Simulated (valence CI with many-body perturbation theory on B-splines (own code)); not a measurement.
The numbers below are computed, except where a source is named.
## Sensitivity of CI+MBPT for Sn29+

Level of theory: configuration interaction combined with many-body perturbation theory (CI+MBPT): three valence electrons over a frozen Dirac-Fock core [Ar], a basis of 6 s, 6 p, 5 d, 5 f, 1 g functions for each j, with the one-electron correlation potential Σ1 (screened to all orders), the two-electron term Σ2, the three-electron term Σ3, Breit, model QED; selected single and double excitations, second order for the rest, scaled by the run's own slope (own B-spline code, finite nucleus).

No measured spectrum was set against this ion. As an estimate, large intervals hold to a few tenths of a per cent, small ones and those within an open d or f shell to about a per cent. Only levels of the ground parity were solved; by the run's estimate the other parity begins above the list, which can be wrong where configurations are misplaced.

The reference run has the lowest level (3d3/2^3) J=3/2 and an ionisation energy of 1677.20 eV. Its largest variational space holds 2233 state functions.

Levels are named by their leading jj configuration (3d3/2^4 stands for four electrons in 3d with j = 3/2), which in mixed levels can hold well under half, so a name can repeat and another be missing. Letters in brackets count levels of one name in rising energy.

Changed runs:
A. scale of Σ1 1 → 0
B. Breit term on → off; QED terms on → off
C. hole-hole ladder in Σ2 on → off; screening of Σ1 on → off
D. closed core [Ar] → [Ar] 3d1 (bad on purpose)

Excitation energies of the reference run in cm⁻¹, and shifts in cm⁻¹:

| Level | Reference | A | B | C |
| --- | --- | --- | --- | --- |
| (3d3/2^2 3d5/2) J=5/2 | 54443 | -565 | +2737 | -1483 |
| (3d3/2^2 3d5/2) J=7/2 | 88283 | -745 | +4973 | -1685 |
| (3d3/2^2 3d5/2) J=3/2 | 98211 | -513 | +1703 | +2256 |
| (3d3/2^2 3d5/2) J=9/2 | 103869 | -701 | +5961 | -2155 |
| (3d3/2^2 3d5/2) J=1/2 | 115372 | -616 | +2491 | +2267 |
| (3d3/2 3d5/2^2) J=7/2 [a] | 163217 | -1118 | +5608 | -1345 |
| (3d3/2 3d5/2^2) J=9/2 | 172088 | -1215 | +7451 | -2983 |
| (3d3/2 3d5/2^2) J=5/2 [a] | 173119 | -1028 | +4247 | +2649 |
| (3d3/2 3d5/2^2) J=3/2 [a] | 197358 | -1262 | +4425 | +3216 |
| (3d3/2 3d5/2^2) J=1/2 | 208795 | -1298 | +5031 | +3368 |
| (3d3/2 3d5/2^2) J=11/2 | 220866 | -1312 | +9151 | -3995 |
| (3d3/2 3d5/2^2) J=5/2 [b] | 237538 | -1392 | +6130 | +3146 |
| Ionisation energy (eV) | 1677.20 | -2.62 | +0.79 | -0.47 |

Run D: It gave no result: the perturbation theory needs a core of closed shells. The program said: "the core must hold closed shells only".

Run times: 4 of the runs behind this took 20 to 22 s of wall time each, on one thread of Intel Xeon Platinum 8175M (Skylake/Cascade Lake). The hosts were shared with other jobs, which can slow a run.
